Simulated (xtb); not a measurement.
xtb input (GFN1-xTB):

```bash
xtb mol.xyz --gfn 1 --sp --chrg 1 --uhf 1
```
mol.xyz:
```
3

In    -0.13683617    -0.18693350    -0.23208144
O      0.64354274     0.98234673     1.27948728
H      1.55663064     1.30096774     1.13609229
```

Output:

```
           -------------------------------------------------
          |                Calculation Setup                |
           -------------------------------------------------

           -------------------------------------------------
          |                 G F N 1 - x T B                 |
           -------------------------------------------------

        Reference                      10.1021/acs.jctc.7b00118
      * Hamiltonian:
        H0-scaling (s, p, d)           1.850000    2.250000    2.000000
        zeta-weighting                 0.000000
      * Dispersion:
        s8                             2.400000
        a1                             0.630000
        a2                             5.000000
        s9                             0.000000
      * Repulsion:
        kExp                           1.500000
        rExp                           1.000000
      * Coulomb:
        alpha                          2.000000
        third order                    atomic
        anisotropic                    false
      * Halogen bond correction:
        rad-scale                      1.300000
        damping                        0.440000

          ...................................................
          :                      SETUP                      :
          :.................................................:
          :  # basis functions                  16          :
          :  # atomic orbitals                  15          :
          :  # shells                            7          :
          :  # electrons                         9          :
          :  # halogen bonds                     0          :
          :  max. iterations                   250          :
          :  Hamiltonian                  GFN1-xTB          :
          :  restarted?                      false          :
          :  GBSA solvation                  false          :
          :  PC potential                    false          :
          :  electronic temp.          300.0000000     K    :
          :  accuracy                    1.0000000          :
          :  -> integral cutoff          0.2500000E+02      :
          :  -> integral neglect         0.1000000E-07      :
          :  -> SCF convergence          0.1000000E-05 Eh   :
          :  -> wf. convergence          0.2000000E-04 e    :
          :  Broyden damping             0.4000000          :
          :  net charge                          1          :
          :  unpaired electrons                  1          :
          ...................................................

 iter      E             dE          RMSdq      gap      omega  full diag
   1     -6.2703062 -0.627031E+01  0.453E+00    9.16       0.0  T
   2     -6.2704945 -0.188324E-03  0.271E+00    9.16       1.0  T
   3     -6.2705193 -0.247549E-04  0.110E-01    9.09       1.0  T
   4     -6.2705370 -0.177450E-04  0.422E-02    9.12       1.4  T
   5     -6.2705392 -0.213304E-05  0.549E-04    9.13     105.1  T
   6     -6.2705392 -0.280858E-09  0.296E-05    9.13    1950.9  T
   7     -6.2705392 -0.178524E-12  0.368E-07    9.13  100000.0  T

   *** convergence criteria satisfied after 7 iterations ***

         #    Occupation            Energy/Eh            Energy/eV
      -------------------------------------------------------------
         1        2.0000           -0.9914923             -26.9799
         2        2.0000           -0.8707544             -23.6944
         3        2.0000           -0.8010468             -21.7976
         4        2.0000           -0.7477266             -20.3467
         5        1.0000           -0.7080544             -19.2671 (HOMO)
         6                         -0.3726896             -10.1414 (LUMO)
         7                         -0.3609952              -9.8232
         8                         -0.3609572              -9.8221
         9                         -0.3607423              -9.8163
        10                         -0.3574145              -9.7257
       ...                                ...                  ...
        15                          0.1689149               4.5964
      -------------------------------------------------------------
                  HL-Gap            0.3353648 Eh            9.1257 eV
             Fermi-level           -0.6341313 Eh          -17.2556 eV

 SCC (total)                   0 d,  0 h,  0 min,  0.003 sec
 SCC setup                      ...        0 min,  0.000 sec (  4.414%)
 Dispersion                     ...        0 min,  0.000 sec (  1.648%)
 classical contributions        ...        0 min,  0.000 sec (  0.705%)
 integral evaluation            ...        0 min,  0.001 sec ( 20.193%)
 iterations                     ...        0 min,  0.001 sec ( 40.811%)
 molecular gradient             ...        0 min,  0.001 sec ( 24.719%)
 printout                       ...        0 min,  0.000 sec (  6.140%)

         :::::::::::::::::::::::::::::::::::::::::::::::::::::
         ::                     SUMMARY                     ::
         :::::::::::::::::::::::::::::::::::::::::::::::::::::
         :: total energy              -6.252899833577 Eh    ::
         :: gradient norm              0.008030330078 Eh/a0 ::
         :: HOMO-LUMO gap              9.125741270061 eV    ::
         ::.................................................::
         :: SCC energy                -6.270539155318 Eh    ::
         :: -> electrostatic           0.118406323782 Eh    ::
         :: repulsion energy           0.018062656083 Eh    ::
         :: dispersion energy         -0.000423334342 Eh    ::
         :: halogen bond corr.         0.000000000000 Eh    ::
         :: add. restraining           0.000000000000 Eh    ::
         :: total charge               1.000000000000 e     ::
         :::::::::::::::::::::::::::::::::::::::::::::::::::::

           -------------------------------------------------
          |                Property Printout                |
           -------------------------------------------------

    * Orbital Energies and Occupations

         #    Occupation            Energy/Eh            Energy/eV
      -------------------------------------------------------------
         1        2.0000           -0.9914923             -26.9799
         2        2.0000           -0.8707544             -23.6944
         3        2.0000           -0.8010468             -21.7976
         4        2.0000           -0.7477266             -20.3467
         5        1.0000           -0.7080544             -19.2671 (HOMO)
         6                         -0.3726896             -10.1414 (LUMO)
         7                         -0.3609952              -9.8232
         8                         -0.3609572              -9.8221
         9                         -0.3607423              -9.8163
        10                         -0.3574145              -9.7257
        11                         -0.3422900              -9.3142
        12                         -0.3322469              -9.0409
        13                         -0.2688365              -7.3154
        14                         -0.0074489              -0.2027
        15                          0.1689149               4.5964
      -------------------------------------------------------------
                  HL-Gap            0.3353648 Eh            9.1257 eV
             Fermi-level           -0.6341313 Eh          -17.2556 eV

  Mulliken/CM5 charges         n(s)   n(p)   n(d)
     1In    0.96592  1.00502   1.734  0.277  0.023
     2O    -0.37938 -0.58297   1.750  4.629  0.000
     3H     0.41346  0.57795   0.587  0.000  0.000

Wiberg/Mayer (AO) data.
largest (>0.10) Wiberg bond orders for each atom

 ---------------------------------------------------------------------------
Note: The following floating-point exceptions are signalling: IEEE_DENORMAL
normal termination of xtb
     #   Z sym  total        # sym  WBO       # sym  WBO       # sym  WBO
 ---------------------------------------------------------------------------
     1  49 In   0.897 --     2 O    0.878
     2   8 O    1.696 --     1 In   0.878     3 H    0.817
     3   1 H    0.836 --     2 O    0.817
 ---------------------------------------------------------------------------

Topologies differ in total number of bonds
Writing topology from bond orders to xtbtopo.mol

 dipole moment from electron density (au)
     X       Y       Z
   0.6434  -0.0865  -0.6677  total (Debye):    2.367

           -------------------------------------------------
          | TOTAL ENERGY               -6.252899833577 Eh   |
          | GRADIENT NORM               0.008030330078 Eh/α |
          | HOMO-LUMO GAP               9.125741270061 eV   |
           -------------------------------------------------

------------------------------------------------------------------------
------------------------------------------------------------------------
 total:
 SCF:
```
